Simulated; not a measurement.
Reactions of C$_{2}$H$_{8}$OSi$_{2}$, SMILES `C=C([SiH3])[SiH2]O`.

Gas-phase electronic energies from the program, PBE0-D4/def2-TZVP geometries. CCSD(T)/CBS adds triple-zeta CCSD(T) − MP2 to the extrapolated MP2 energy (def2 sets, frozen cores). This one scheme is used for every species. Double bonds are as drawn, so ΔE can hold a change between cis and trans. DFT in def2-TZVPP. One conformer a species, not always the lowest.

| reaction | MP2/CBS(def2) (kcal/mol) | B2PLYP (kcal/mol) | CCSD(T)/CBS(def2) (kcal/mol) |
| --- | --- | --- | --- |
| `C=C([SiH3])[SiH2]O` + `O[SiH](O)O` → `O[SiH2]O[SiH](O)O` + `C=C[SiH3]` | -29.0 | -30.1 | -29.4 |
| `C=C([SiH3])[SiH2]O` + `C[SiH2]O` → `O[SiH2]C[SiH2]O` + `C=C[SiH3]` | -3.1 | -3.0 | -3.4 |
| `C=C([SiH3])[SiH2]O` → `O/C([SiH3])=C/[SiH3]` | 40.0 | 37.3 | 38.4 |
| `C=C([SiH3])[SiH2]O` + `O=C1C[SiH]1[SiH3]` → `O=C1C[SiH]1[SiH2]O` + `C=C([SiH3])[SiH3]` | 3.3 | 3.2 | 3.3 |
| `C=C([SiH3])[SiH2]O` + `[OH][Al]([SH])[Cl]` → `[SiH3][O][Al]([SH])[Cl]` + `C=C[SiH2]O` | -24.1 | -25.8 | -24.5 |
| `C=C([SiH3])[SiH2]O` + NH₃ → `C=C(N)[SiH3]` + silanol | 15.4 | 12.5 | 15.0 |
| `C=C([SiH3])[SiH2]O` + `[OH][Al]([Cl])[Cl]` → `[SiH3][O][Al]([Cl])[Cl]` + `C=C[SiH2]O` | -24.2 | -25.8 | -24.5 |
| `C=C([SiH3])[SiH2]O` + `[OH][Al]([F])[SH]` → `[F][Al]([SH])[O][SiH3]` + `C=C[SiH2]O` | -24.6 | -26.5 | -25.0 |
| `C=C([SiH3])[SiH2]O` + `CC/C=C/[SiH3]` → `O[SiH2]/C=C/[SiH3]` + `C=C([SiH3])CC` | 2.9 | 3.0 | 2.7 |
| `C=C([SiH3])[SiH2]O` + `OC=S` → `C=C([SiH3])OC=S` + silanol | 19.5 | 17.0 | 18.7 |

Largest T1 diagnostic: 0.018, for `OC=S`.

Wall-clock times of runs on species here (4 to 15 atoms): PBE0-D4/def2-TZVPP single point (25 runs), 0.46 to 16 s each on 2 to 4 threads, plus one NVIDIA H100 GPU for 2 of the runs; PBE0-D4/def2-TZVP vibrational analysis (18 runs), 7.5 s to 4 min each on 2 to 4 threads, plus one NVIDIA H100 GPU for one of the runs. They ran on various AMD EPYC, Arm Neoverse and Intel Xeon processors (where recorded). Some hosts and some GPUs were shared, so the times are rough. The program was a development build.
